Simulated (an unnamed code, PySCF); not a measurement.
Gas-phase reaction in SMILES: [B]=N (BNH) → [B-]=N (an electron is taken up)
Each species is optimised on its own at B3LYP-D3(BJ) (unnamed code; def2-TZVP, def2-SVP for the largest), one conformer.

Property: adiabatic electron affinity (electronic energy difference), positive where the reaction releases energy, in eV. Cores are frozen in MP2, double hybrids, RPA and coupled cluster. Open shells: UHF or UKS. Spin-orbit coupling is left out. No relativistic terms. Only the aug- sets hold the full diffuse shells that anions need, so the other rows hang on the basis. CBS(X,Y): correlation extrapolated as X^-3; Hartree-Fock from the larger set. [CCSD(T)-MP2]/basis is that difference in the basis named.

```
level                                                                 program  adiabatic electron affinity (eV)
-------------------------------------------------------------  --------------  --------------------------------
revPBE-D4/def2-TZVPD                                          unnamed + dftd4                              1.71
M06-L/def2-TZVPD                                                        PySCF                              1.50
PW6B95/def2-TZVPD                                                       PySCF                              1.74
MP2/aug-cc-pVTZ                                                       unnamed                               ___
MP2/cc-pwCVTZ                                                         unnamed                              1.37
MP2/aug-cc-pVQZ                                                       unnamed                              1.75
RI-MP2/aug-cc-pVQZ                                                    unnamed                              1.75
RI-MP2/cc-pVQZ                                                        unnamed                               ___
RI-MP2/def2-TZVPPD                                                    unnamed                              1.67
CCSD/CBS(aug-cc-pVTZ,aug-cc-pVQZ)                                     unnamed                              1.68
CCSD(T)/6-31G*                                                        unnamed                               ___
CCSD(T)/def2-TZVPPD                                                   unnamed                              1.71
RI-MP2/CBS(aug-cc-pVTZ,aug-cc-pVQZ)+[CCSD(T)-MP2]/aug-cc-pVTZ         unnamed                              1.81
RI-MP2/CBS(def2-TZVPPD,def2-QZVPPD)+[CCSD(T)-MP2]/def2-TZVPPD         unnamed                               ___
CCSD(T)/CBS(aug-cc-pVTZ,aug-cc-pVQZ)                                  unnamed                               ___
```

Task: Some entries are withheld; supply them.

Result: 
- MP2/aug-cc-pVTZ, adiabatic electron affinity (eV): 1.73
- RI-MP2/cc-pVQZ, adiabatic electron affinity (eV): 1.57
- CCSD(T)/6-31G*, adiabatic electron affinity (eV): 0.24
- RI-MP2/CBS(def2-TZVPPD,def2-QZVPPD)+[CCSD(T)-MP2]/def2-TZVPPD, adiabatic electron affinity (eV): 1.80
- CCSD(T)/CBS(aug-cc-pVTZ,aug-cc-pVQZ), adiabatic electron affinity (eV): 1.77
